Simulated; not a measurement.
A relaxation, step by step

CH$_{3}$BCl$_{3}$F$_{3}$Sn, singlet, PBE0-D4/def2-TZVP. Settings:

```yaml
hamiltonian: {xc: pbe0, dispersion: d4}
relax: {f_tol: 0.005, max_steps: 200}
```

Start, a step off a saddle point along its unstable mode:

```csv
atom,x (Å),y (Å),z (Å)
B1,-0.1319,-1.2300,0.1209
F2,1.2153,-0.9710,0.7301
F3,0.3743,-0.9117,-1.3840
F4,-0.4079,-2.5376,0.1655
Sn5,0.9638,1.0344,-0.4330
C6,-1.1147,-0.3238,0.4729
Cl7,-0.3815,2.1275,-1.9107
Cl8,0.9687,2.1970,1.5548
Cl9,3.0897,0.8854,-1.1697
H10,-1.9601,-0.5194,-0.1940
H11,-1.4222,-0.5478,1.5153
H12,-1.1936,0.7969,0.5319
```

```tsv
step	energy less the last (meV)	largest force component (eV/Å)
1	1499.0	6.665
2	555.4	2.801
3	256.5	0.672
4	187.4	0.448
5	145.8	0.471
6	114.4	0.391
7	74.0	0.320
8	57.2	0.274
9	48.6	0.150
10	42.5	0.186
11	38.5	0.151
12	24.4	0.140
13	14.0	0.347
14	9.1	0.246
15	4.1	0.108
16	2.1	0.104
17	0.9	0.062
18	0.4	0.023
19	0.3	0.019
20	0.2	0.011
21	0.1	0.022
22	0.0	0.014
23	0.0	0.009
24	0.0	0.003
```

Step 16, positions (Å) and forces (eV/Å):

```json
{"atom": "B1", "x": "-0.285", "y": "-0.945", "z": "0.064", "Fx": "0.025", "Fy": "0.000", "Fz": "-0.004"}
{"atom": "F2", "x": "0.877", "y": "-0.361", "z": "0.745", "Fx": "-0.042", "Fy": "-0.032", "Fz": "0.010"}
{"atom": "F3", "x": "-0.271", "y": "0.188", "z": "-1.091", "Fx": "0.007", "Fy": "-0.005", "Fz": "-0.006"}
{"atom": "F4", "x": "0.085", "y": "-2.070", "z": "-0.561", "Fx": "-0.015", "Fy": "0.033", "Fz": "0.015"}
{"atom": "Sn5", "x": "1.423", "y": "1.258", "z": "-0.693", "Fx": "0.032", "Fy": "0.025", "Fz": "0.082"}
{"atom": "C6", "x": "-1.631", "y": "-0.863", "z": "0.857", "Fx": "-0.049", "Fy": "0.039", "Fz": "0.011"}
{"atom": "Cl7", "x": "1.140", "y": "2.496", "z": "-2.600", "Fx": "-0.003", "Fy": "0.013", "Fz": "0.004"}
{"atom": "Cl8", "x": "1.157", "y": "2.701", "z": "1.057", "Fx": "0.015", "Fy": "-0.069", "Fz": "-0.104"}
{"atom": "Cl9", "x": "3.407", "y": "0.170", "z": "-0.953", "Fx": "-0.048", "Fy": "0.039", "Fz": "0.008"}
{"atom": "H10", "x": "-2.471", "y": "-1.160", "z": "0.220", "Fx": "0.067", "Fy": "0.024", "Fz": "0.068"}
{"atom": "H11", "x": "-1.600", "y": "-1.553", "z": "1.706", "Fx": "-0.016", "Fy": "0.029", "Fz": "-0.042"}
{"atom": "H12", "x": "-1.833", "y": "0.140", "z": "1.249", "Fx": "0.028", "Fy": "-0.096", "Fz": "-0.042"}
```

Last step (24):

```
atom    x (Å)    y (Å)    z (Å)
  B1  -0.2788  -0.9721   0.0633
  F2   0.8934  -0.4066   0.7288
  F3  -0.2490   0.1543  -1.1135
  F4   0.0565  -2.1091  -0.5566
 Sn5   1.4133   1.2512  -0.6972
  C6  -1.6186  -0.8414   0.8588
 Cl7   1.1270   2.5112  -2.5901
 Cl8   1.0926   2.6645   1.0580
 Cl9   3.4241   0.2181  -0.9389
 H10  -2.4712  -1.1079   0.2308
 H11  -1.6105  -1.5286   1.7092
 H12  -1.7788   0.1664   1.2474
```

Time: 46 s of wall clock on 4 CPU threads of an AMD EPYC 7R13 and a share of one NVIDIA H100; the host was shared. Peak host memory: 1.1 GiB.
